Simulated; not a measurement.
Results of a calculation; reference values are marked as such.
S3+, 13 electrons, occupied as [Ne] 3s2 3p1.

Level of theory: scalar-relativistic Kohn-Sham, PBEsol, spin-polarised, spherical densities, point nucleus; open shells are filled with parallel spins first (a radial shooting solver on a logarithmic mesh with Libxc functionals).

Energy parts (hartree):
| part | energy |
|---|---|
| total | -395.92271 |
| kinetic | 397.44742 |
| electron-nucleus | -925.53158 |
| Hartree | 155.87629 |
| exchange-correlation | -23.71483 |

Orbitals (lengths in bohr, moments of r in powers of bohr; r(max) is where P^2 peaks; r(90%) holds 90 % of the orbital's charge):
orbital  occ.  eigenvalue (hartree)   <1/r>   r(max)  r(90%)    <r^2>
1s up       1             -89.85064   15.64  0.06337   0.173  0.01266
1s down     1             -89.84315   15.64  0.06336   0.173  0.01266
2s up       1              -9.29514   3.067   0.3883   0.750   0.2725
2s down     1              -9.28746   3.068   0.3884   0.749   0.2722
2p up       3              -7.28371   2.965   0.3251   0.735   0.2432
2p down     3              -7.27326   2.965   0.3253   0.734   0.2428
3s up       1              -1.94417  0.9081    1.341    2.25    2.634
3s down     1              -1.88221  0.9087    1.338    2.26    2.649
3p up       1              -1.50465  0.8152    1.442    2.49    3.169
3p down     0              -1.44436  0.8124    1.440    2.52    3.216
3d up       0              -0.90389  0.6165    1.626    3.10    4.608
3d down     0              -0.85157  0.6081    1.638    3.18    4.820
4s up       0              -0.70631  0.3953    3.299    4.95    13.54

The highest occupied level is 3p up at -40.944 eV. Spin moment in Bohr magnetons: 1. Summed over all electrons, <r^2> = 10.48 bohr^2, which gives a Langevin (diamagnetic) susceptibility term of -8.3 x 10^-6 cm^3/mol.

The calculation behind this took 0.11 s (wall time) on one thread (processor not recorded).
